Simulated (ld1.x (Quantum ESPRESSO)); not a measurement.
# Pseudopotential generation for americium: TM semilocal, PBE, scalar-relativistic.

- Element: Am
- Generator: ld1.x (Quantum ESPRESSO) 7.5
- Type: norm-conserving Troullier–Martins (semilocal form)
- Functional: PBE
- Relativity: scalar-relativistic
- Frozen core: [Rn] 5f6
- Valence charge: 3
- Reference configuration: 6d1 7s0 7p0 (charge +2)
- Partial waves: 7s (bound, empty): rc 3.00 bohr; 6d (bound): rc 2.30 bohr; 7p (bound, empty): rc 3.10 bohr
- Local potential: the p channel
- Core correction: a·sin(br)/r model core inside 1.60 bohr

All-electron outer shells of the reference configuration (PBE, scalar-relativistic, ld1.x):

| shell | level (eV) | outermost node (bohr) | outermost maximum (bohr) |
| --- | --- | --- | --- |
| 5f | -19.66 | 0.41 | 0.95 |
| 7s | -15.66 | 1.62 | 3.03 |
| 6d | -14.48 | 1.00 | 2.16 |
| 7p | -10.43 | 2.03 | 3.94 |

What the tests gave:

| Item | Value |
| --- | --- |
| Cutoffs needed | 10 Ry and 18 Ry (the cutoffs (Ry, on a coarse ladder) from which the occupation-weighted sum of valence levels, in a spherical-Bessel basis at the reference potential, stays within 10 and 1 mRy of its value at 400 Ry) |
| Ghost test | no extra level below or beside the all-electron valence levels (s, d, p tested); the semilocal form is local in each channel, so this says nothing of the separable form that plane-wave codes build from it (spherical-Bessel basis up to 400 Ry, 20 bohr box) |
| Largest excitation error | -144 meV (all-electron minus pseudo) for 6d2 7s1 7p0, out of 7 test configurations |

Generation and tests took about 4.9 s on one core of a shared server CPU.
